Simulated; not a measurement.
Results of a calculation; reference values are marked as such.
Effect of the nuclear size on the rutherfordium ion Rf3+, [Rn] 5f14 7s1. Code: a radial shooting solver on a logarithmic mesh with Libxc functionals. Model: Dirac Kohn-Sham, relativistic LDA (MacDonald-Vosko exchange, VWN5 correlation), spin-unpolarised, spherical densities, finite nucleus; Fermi nuclear charge, rms radius 5.95 fm. The rms radius is varied about that value; shifts are against it.

rms radius (fm)  total energy shift (eV)  density at nucleus (e/bohr^3)  1s1/2 shift (meV)  2s1/2 shift (meV)  5p1/2 shift (meV)  6s1/2 shift (meV)  6p1/2 shift (meV)  7s1/2 shift (meV)  7p1/2 (empty) shift (meV)
5.3043                              -241                      1.838e+07             -88600             -17100              -36.6              -65.8              -3.79              -9.59                      0.361
5.4769                              -177                      1.794e+07             -65300             -12600              -27.0              -48.5              -2.79              -7.07                      0.266
5.9532                                 0                      1.683e+07              0.000              0.000              0.000              0.000              0.000              0.000                      0.000
6.4473                               188                      1.584e+07              69100              13300               28.7               51.3               2.98               7.47                     -0.277
7.2986                               519                       1.44e+07             191000              36800               79.8                142               8.30               20.6                     -0.755

Slopes of the eigenvalues against <r^2> in GHz/fm^2, as finite differences over the two radii next to the reference (eigenvalue slopes, not the field-shift constants of lines): 1s1/2 2810000, 2s1/2 541000, 5p1/2 1160, 6s1/2 2080, 6p1/2 121, 7s1/2 304, 7p1/2 (empty) -11.3.

Cost: 5 timed runs behind this took 0.29 s of wall time each, on one thread (processor not recorded).
